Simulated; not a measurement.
Species: Tm4+. Configuration: [Kr] 4d9 4f12 5s2 5p6 (not the ground configuration).

Method: scalar-relativistic Kohn-Sham, PBEsol, spin-polarised, spherical densities, finite nucleus; open shells are filled with parallel spins first (spin-orbit coupling, left out, can overturn this in heavy ions); Fermi nuclear charge, rms radius 5.2256 fm; computed with a radial shooting solver on a logarithmic mesh with Libxc functionals.

Energy parts (hartree):
part                       energy
total                 -13552.2044
kinetic                14726.9691
electron-nucleus      -33178.0466
Hartree                 5177.5600
exchange-correlation    -278.6870

Orbitals (lengths in bohr, moments of r in powers of bohr; <r^-3> diverges for s and p1/2; r(max) is where P^2 peaks):
[
 {"orbital": "1s up", "occ.": "1", "eigenvalue (hartree)": "-2179.760", "<r^2>": "0.0005489", "<r>": "0.02002", "r(max)": "0.01262", "<r^-3>": "-"},
 {"orbital": "1s down", "occ.": "1", "eigenvalue (hartree)": "-2179.759", "<r^2>": "0.0005489", "<r>": "0.02002", "r(max)": "0.01262", "<r^-3>": "-"},
 {"orbital": "2s up", "occ.": "1", "eigenvalue (hartree)": "-369.7053", "<r^2>": "0.008520", "<r>": "0.08490", "r(max)": "0.07192", "<r^-3>": "-"},
 {"orbital": "2s down", "occ.": "1", "eigenvalue (hartree)": "-369.6807", "<r^2>": "0.008519", "<r>": "0.08490", "r(max)": "0.07191", "<r^-3>": "-"},
 {"orbital": "2p up", "occ.": "3", "eigenvalue (hartree)": "-326.7900", "<r^2>": "0.006946", "<r>": "0.07542", "r(max)": "0.05855", "<r^-3>": "15120"},
 {"orbital": "2p down", "occ.": "3", "eigenvalue (hartree)": "-326.7701", "<r^2>": "0.006946", "<r>": "0.07542", "r(max)": "0.05855", "<r^-3>": "15120"},
 {"orbital": "3s up", "occ.": "1", "eigenvalue (hartree)": "-84.78938", "<r^2>": "0.05585", "<r>": "0.2211", "r(max)": "0.2033", "<r^-3>": "-"},
 {"orbital": "3s down", "occ.": "1", "eigenvalue (hartree)": "-84.74035", "<r^2>": "0.05581", "<r>": "0.2210", "r(max)": "0.2033", "<r^-3>": "-"},
 {"orbital": "3p up", "occ.": "3", "eigenvalue (hartree)": "-71.79106", "<r^2>": "0.05628", "<r>": "0.2203", "r(max)": "0.2002", "<r^-3>": "3279"},
 {"orbital": "3p down", "occ.": "3", "eigenvalue (hartree)": "-71.74094", "<r^2>": "0.05623", "<r>": "0.2203", "r(max)": "0.2002", "<r^-3>": "3281"},
 {"orbital": "3d up", "occ.": "5", "eigenvalue (hartree)": "-55.73043", "<r^2>": "0.04686", "<r>": "0.1998", "r(max)": "0.1632", "<r^-3>": "433.5"},
 {"orbital": "3d down", "occ.": "5", "eigenvalue (hartree)": "-55.68251", "<r^2>": "0.04681", "<r>": "0.1998", "r(max)": "0.1632", "<r^-3>": "433.8"},
 {"orbital": "4s up", "occ.": "1", "eigenvalue (hartree)": "-18.44616", "<r^2>": "0.2784", "<r>": "0.4966", "r(max)": "0.4639", "<r^-3>": "-"},
 {"orbital": "4s down", "occ.": "1", "eigenvalue (hartree)": "-18.32307", "<r^2>": "0.2786", "<r>": "0.4968", "r(max)": "0.4639", "<r^-3>": "-"},
 {"orbital": "4p up", "occ.": "3", "eigenvalue (hartree)": "-14.15798", "<r^2>": "0.3151", "<r>": "0.5264", "r(max)": "0.4850", "<r^-3>": "749.4"},
 {"orbital": "4p down", "occ.": "3", "eigenvalue (hartree)": "-14.03775", "<r^2>": "0.3156", "<r>": "0.5267", "r(max)": "0.4849", "<r^-3>": "748.0"},
 {"orbital": "4d up", "occ.": "5", "eigenvalue (hartree)": "-8.45791", "<r^2>": "0.3720", "<r>": "0.5664", "r(max)": "0.4995", "<r^-3>": "83.91"},
 {"orbital": "4d down", "occ.": "4", "eigenvalue (hartree)": "-8.34170", "<r^2>": "0.3735", "<r>": "0.5675", "r(max)": "0.4996", "<r^-3>": "83.62"},
 {"orbital": "5s up", "occ.": "1", "eigenvalue (hartree)": "-3.75996", "<r^2>": "1.552", "<r>": "1.176", "r(max)": "1.066", "<r^-3>": "-"},
 {"orbital": "5s down", "occ.": "1", "eigenvalue (hartree)": "-3.72065", "<r^2>": "1.569", "<r>": "1.183", "r(max)": "1.070", "<r^-3>": "-"},
 {"orbital": "5p up", "occ.": "3", "eigenvalue (hartree)": "-2.68966", "<r^2>": "2.063", "<r>": "1.353", "r(max)": "1.201", "<r^-3>": "110.6"},
 {"orbital": "5p down", "occ.": "3", "eigenvalue (hartree)": "-2.66219", "<r^2>": "2.089", "<r>": "1.362", "r(max)": "1.208", "<r^-3>": "108.4"},
 {"orbital": "4f up", "occ.": "7", "eigenvalue (hartree)": "-2.17216", "<r^2>": "0.6216", "<r>": "0.7013", "r(max)": "0.4866", "<r^-3>": "13.05"},
 {"orbital": "4f down", "occ.": "5", "eigenvalue (hartree)": "-2.07336", "<r^2>": "0.6445", "<r>": "0.7120", "r(max)": "0.4877", "<r^-3>": "12.84"}
]

The highest occupied level is 4f down at -56.419 eV. The electron density at the nucleus is 1.001e+06 e/bohr^3 (large components only). The spin density at the nucleus is 0.454 e/bohr^3 (1s -0.421, 2s -3.837, 3s -7.601, 4s 3.333, 5s 8.981).

The run behind this took 0.32 s of wall time on one thread (processor not recorded).
